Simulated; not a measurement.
Values are calculated unless marked as measured or tabulated.
Ionisation ladder of thallium, from Tl44+ to Tl65+. Each ion is in the ground configuration listed by NIST, and IE = E(next ion) - E(this ion). Code: a radial shooting solver on a logarithmic mesh with Libxc functionals. Model: Dirac Kohn-Sham, exchange-only PBE, spin-unpolarised, spherical densities, finite nucleus; open shells fill j = l - 1/2 first; Fermi nuclear charge, rms radius 5.4759 fm.

Tl44+: configuration [Kr] 4d1; E (hartree) -18992.3411; IE, Delta-SCF (eV) 2204.1; -e(HOMO) (eV) 2172.1; HOMO 4d3/2; <r> HOMO (bohr) 0.360; IE, NIST (eV) 2202; kind theory; error (eV) +2.1
Tl45+: configuration [Kr]; E (hartree) -18911.3407; IE, Delta-SCF (eV) 2449.6; -e(HOMO) (eV) 2418.6; HOMO 4p3/2; <r> HOMO (bohr) 0.371; IE, NIST (eV) 2447; kind theory; error (eV) +2.6
Tl46+: configuration [Ar] 3d10 4s2 4p5; E (hartree) -18821.3190; IE, Delta-SCF (eV) 2511.9; -e(HOMO) (eV) 2480.7; HOMO 4p3/2; <r> HOMO (bohr) 0.369; IE, NIST (eV) 2508; kind theory; error (eV) +3.9
Tl47+: configuration [Ar] 3d10 4s2 4p4; E (hartree) -18729.0082; IE, Delta-SCF (eV) 2574.4; -e(HOMO) (eV) 2543.1; HOMO 4p3/2; <r> HOMO (bohr) 0.367; IE, NIST (eV) 2574; kind theory; error (eV) +0.4
Tl48+: configuration [Ar] 3d10 4s2 4p3; E (hartree) -18634.3992; IE, Delta-SCF (eV) 2637.2; -e(HOMO) (eV) 2605.8; HOMO 4p3/2; <r> HOMO (bohr) 0.365; IE, NIST (eV) 2635; kind theory; error (eV) +2.2
Tl49+: configuration [Ar] 3d10 4s2 4p2; E (hartree) -18537.4846; IE, Delta-SCF (eV) 2863.6; -e(HOMO) (eV) 2830.0; HOMO 4p1/2; <r> HOMO (bohr) 0.342; IE, NIST (eV) 2854; kind theory; error (eV) +9.6
Tl50+: configuration [Ar] 3d10 4s2 4p1; E (hartree) -18432.2509; IE, Delta-SCF (eV) 2930.8; -e(HOMO) (eV) 2897.1; HOMO 4p1/2; <r> HOMO (bohr) 0.340; IE, NIST (eV) 2925; kind theory; error (eV) +5.8
Tl51+: configuration [Ar] 3d10 4s2; E (hartree) -18324.5476; IE, Delta-SCF (eV) 3110.4; -e(HOMO) (eV) 3077.2; HOMO 4s1/2; <r> HOMO (bohr) 0.344; IE, NIST (eV) 3094; kind theory; error (eV) +16.4
Tl52+: configuration [Ar] 3d10 4s1; E (hartree) -18210.2408; IE, Delta-SCF (eV) 3177.5; -e(HOMO) (eV) 3143.8; HOMO 4s1/2; <r> HOMO (bohr) 0.342; IE, NIST (eV) 3165; kind semi-emp.; error (eV) +12.8
Tl53+: configuration [Ar] 3d10; E (hartree) -18093.4715; IE, Delta-SCF (eV) 5232.7; -e(HOMO) (eV) 5160.6; HOMO 3d5/2; <r> HOMO (bohr) 0.159; IE, NIST (eV) 5234; kind theory; error (eV) -1.3
Tl54+: configuration [Ar] 3d9; E (hartree) -17901.1752; IE, Delta-SCF (eV) 5377.7; -e(HOMO) (eV) 5304.9; HOMO 3d5/2; <r> HOMO (bohr) 0.158; IE, NIST (eV) 5371; kind theory; error (eV) +6.7
Tl55+: configuration [Ar] 3d8; E (hartree) -17703.5500; IE, Delta-SCF (eV) 5524.1; -e(HOMO) (eV) 5450.6; HOMO 3d5/2; <r> HOMO (bohr) 0.157; IE, NIST (eV) 5518; kind theory; error (eV) +6.1
Tl56+: configuration [Ar] 3d7; E (hartree) -17500.5429; IE, Delta-SCF (eV) 5672.0; -e(HOMO) (eV) 5597.8; HOMO 3d5/2; <r> HOMO (bohr) 0.155; IE, NIST (eV) 5674; kind theory; error (eV) -2.0
Tl57+: configuration [Ar] 3d6; E (hartree) -17292.1016; IE, Delta-SCF (eV) 5821.3; -e(HOMO) (eV) 5746.4; HOMO 3d5/2; <r> HOMO (bohr) 0.154; IE, NIST (eV) 5824; kind theory; error (eV) -2.7
Tl58+: configuration [Ar] 3d5; E (hartree) -17078.1745; IE, Delta-SCF (eV) 5971.9; -e(HOMO) (eV) 5896.4; HOMO 3d5/2; <r> HOMO (bohr) 0.153; IE, NIST (eV) 5969; kind theory; error (eV) +2.9
Tl59+: configuration [Ar] 3d4; E (hartree) -16858.7110; IE, Delta-SCF (eV) 6242.7; -e(HOMO) (eV) 6164.5; HOMO 3d3/2; <r> HOMO (bohr) 0.148; IE, NIST (eV) 6241; kind theory; error (eV) +1.7
Tl60+: configuration [Ar] 3d3; E (hartree) -16629.2962; IE, Delta-SCF (eV) 6400.1; -e(HOMO) (eV) 6321.2; HOMO 3d3/2; <r> HOMO (bohr) 0.147; IE, NIST (eV) 6392; kind theory; error (eV) +8.1
Tl61+: configuration [Ar] 3d2; E (hartree) -16394.0978; IE, Delta-SCF (eV) 6558.8; -e(HOMO) (eV) 6479.2; HOMO 3d3/2; <r> HOMO (bohr) 0.146; IE, NIST (eV) 6560; kind theory; error (eV) -1.2
Tl62+: configuration [Ar] 3d1; E (hartree) -16153.0658; IE, Delta-SCF (eV) 6718.9; -e(HOMO) (eV) 6638.6; HOMO 3d3/2; <r> HOMO (bohr) 0.145; IE, NIST (eV) 6714; kind theory; error (eV) +4.9
Tl63+: configuration [Ar]; E (hartree) -15906.1524; IE, Delta-SCF (eV) 7157.0; -e(HOMO) (eV) 7088.2; HOMO 3p3/2; <r> HOMO (bohr) 0.169; IE, NIST (eV) 7146; kind theory; error (eV) +11.0
Tl64+: configuration [Ne] 3s2 3p5; E (hartree) -15643.1359; IE, Delta-SCF (eV) 7295.1; -e(HOMO) (eV) 7226.0; HOMO 3p3/2; <r> HOMO (bohr) 0.168; IE, NIST (eV) 7281; kind theory; error (eV) +14.1
Tl65+: configuration [Ne] 3s2 3p4; E (hartree) -15375.0476; IE, Delta-SCF (eV) 7433.5; -e(HOMO) (eV) 7364.2; HOMO 3p3/2; <r> HOMO (bohr) 0.167; IE, NIST (eV) 7430; kind theory; error (eV) +3.5

Reference values: NIST Atomic Spectra Database (exp. = measured, semi-emp. = semi-empirical, theory = theoretical value adopted there). Errors are taken from the NIST values before rounding. The ionisation energy per charge of the ion left behind rises most, in proportion, at Tl53+ ([Ar] 3d10), from 59.952 to 96.901 eV. Spin polarisation and multiplet splitting are left out, so open shells lie too high by an amount that depends on their filling.

Beside tabulated values, note that spin-unpolarised runs miss the spin-polarisation part of the exchange energy of open shells.

Run times: 23 timed runs behind this needed 0.05 to 0.11 s of wall time each (median 0.08 s), on one thread (processor not recorded).
